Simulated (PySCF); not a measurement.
# How the method moves the HOMO and LUMO of `COC(=O)C1CC1`

C5H8O2.
Structure used (PBE0-D3(BJ)/def2-SVP), in Å, numbered top down from 1:
```
atom  x, y, z in Å
C1     2.6999    0.2847    0.4137
O2     1.4589   -0.3772    0.5786
C3     0.4099    0.1997   -0.0188
O4     0.4920    1.2180   -0.6603
C5    -0.8388   -0.5666    0.2073
C6    -1.8428   -0.5826   -0.9210
C7    -2.1210    0.2251    0.2926
H8     2.6726    1.2875    0.8657
H9     3.4508   -0.3362    0.9160
H10    2.9476    0.3963   -0.6522
H11   -0.7319   -1.4591    0.8263
H12   -2.3951   -1.5118   -1.0800
H13   -1.5519   -0.0461   -1.8276
H14   -2.8730   -0.1258    1.0033
H15   -2.0190    1.3101    0.2098
```

Basis pcSseg-1 throughout (PySCF), one geometry. Isolated species at its PBE0-D3(BJ)/def2-SVP geometry (one conformer only).

Question: How do the orbital energies, the gap and the dipole change with the method?

Answer: 
```tsv
method	kind	HOMO (eV)	LUMO (eV)	gap (eV)	μ (D)	SCF cycles
OPBE	GGA	-6.22	-0.60	5.63	1.58	16
B97-D	GGA	-6.33	-0.63	5.69	1.62	16
KT2	GGA	-6.50	-0.68	5.82	1.58	16
LDA	LDA	-6.55	-0.98	5.56	1.62	15
B97-2	global hybrid	-7.70	0.29	7.99	1.64	14
PBE0	global hybrid	-8.01	0.37	8.37	1.64	14
mPW1PW91	global hybrid	-8.05	0.34	8.39	1.64	14
wB97X-D	range-separated hybrid	-9.97	2.21	12.18	1.65	14
```

The HOMO spans 3.74 eV, from OPBE down to wB97X-D, and the gap runs from 5.56 eV (LDA) to 12.18 eV (wB97X-D). Over the methods OPBE (0 %), B97-D (0 %), KT2 (0 %), LDA (0 %), B97-2 (21 %), PBE0 (25 %), mPW1PW91 (25 %), a straight line through the gap against the share of exact exchange rises by 1.09 eV for each 10 % (correlation coefficient 0.998). The dipole ranges from 1.58 D (KT2) to 1.65 D (wB97X-D). This basis has no diffuse functions.

The vertical ΔSCF ionisation energy at wB97X-D/def2-SVPD is 10.37 eV; −ε(HOMO) comes closest to it with wB97X-D (9.97 eV).

Timing: 9 timed runs behind this (inputs of 15 atoms) took 14 s to 4.1 min of wall time each (median 18 s), on one thread (processor not recorded). For example: B97-2/pcSseg-1 NMR shielding, 14 s; LDA/pcSseg-1 NMR shielding, 16 s; PBE0/pcSseg-1 NMR shielding, 16 s; B97-D/pcSseg-1 NMR shielding, 21 s; KT2/pcSseg-1 NMR shielding, 24 s; TDDFT wB97X-D/def2-SVPD, 4.1 min. Each time covers all that its run computed.
